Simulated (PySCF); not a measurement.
An unknown gives this computed stick spectrum. Method used: PySCF, TDDFT B3LYP/def2-SVPD, vertical, gas phase, core orbitals frozen in the response. Geometries: GFN2-xTB, one conformer each.

```json
{"state": "S1", "ν̃ (cm⁻¹)": "34130", "f": "0.072", "main configurations (H = HOMO, L = LUMO)": "H→L (96%)"}
{"state": "S2", "ν̃ (cm⁻¹)": "40070", "f": "0.0047", "main configurations (H = HOMO, L = LUMO)": "H→L+1 (98%)"}
{"state": "S3", "ν̃ (cm⁻¹)": "43310", "f": "0.0058", "main configurations (H = HOMO, L = LUMO)": "H→L+2 (90%)"}
{"state": "S4", "ν̃ (cm⁻¹)": "45370", "f": "0.0038", "main configurations (H = HOMO, L = LUMO)": "H→L+3 (51%), H→L+4 (41%)"}
{"state": "S5", "ν̃ (cm⁻¹)": "46820", "f": "0.0014", "main configurations (H = HOMO, L = LUMO)": "H→L+4 (56%), H→L+3 (42%)"}
{"state": "S6", "ν̃ (cm⁻¹)": "49870", "f": "0.210", "main configurations (H = HOMO, L = LUMO)": "H-1→L (70%), H→L+5 (25%)"}
{"state": "S7", "ν̃ (cm⁻¹)": "50370", "f": "0.222", "main configurations (H = HOMO, L = LUMO)": "H→L+5 (56%), H→L+6 (22%), H-1→L (18%)"}
{"state": "S8", "ν̃ (cm⁻¹)": "50480", "f": "0.073", "main configurations (H = HOMO, L = LUMO)": "H→L+6 (75%), H→L+5 (17%)"}
```

Task: Which structure fits? All have the formula C5H9NSi.
A. `C=C(C#N)CC[SiH3]`
B. `C=C1CN([SiH3])C1=C`
C. `N#CC/C=C/C[SiH3]`

Result: B. Its S1, at 4.23 eV, is the lowest among the candidates; the nearest of the others has S1 at 6.05 eV. S1 is HOMO→LUMO (96%). Löwdin shares by element: HOMO carbon 53% or more, nitrogen 25% (atoms not listed hold the other 23%); LUMO carbon 69% or more (atoms not listed hold the other 31%). At the same level the other candidates give, for their lowest levels:
- `N#CC/C=C/C[SiH3]`: 6.33 eV (f 0.256); 6.49 eV (f 0.187); 6.93 eV (f 0.048); 7.01 eV (f 0.041); 7.15 eV (f 0.043); T1 4.30 eV; HOMO -7.31, LUMO -0.61 eV
- `C=C(C#N)CC[SiH3]`: 6.05 eV (f 0.157); 6.26 eV (f 0.180); 6.56 eV (f 0.021); 7.00 eV (f 0.002); 7.08 eV (f 0.017); T1 3.76 eV; HOMO -7.87, LUMO -1.69 eV
Triplets come from the Tamm–Dancoff approximation.

Time and hardware: 3 timed runs behind this (TDDFT B3LYP/def2-SVPD; inputs of 16 atoms) took 19 to 80 s of wall time each, on one thread of AMD EPYC 9B45 or Arm Neoverse N1. The hosts were shared with other jobs, which can slow a run.
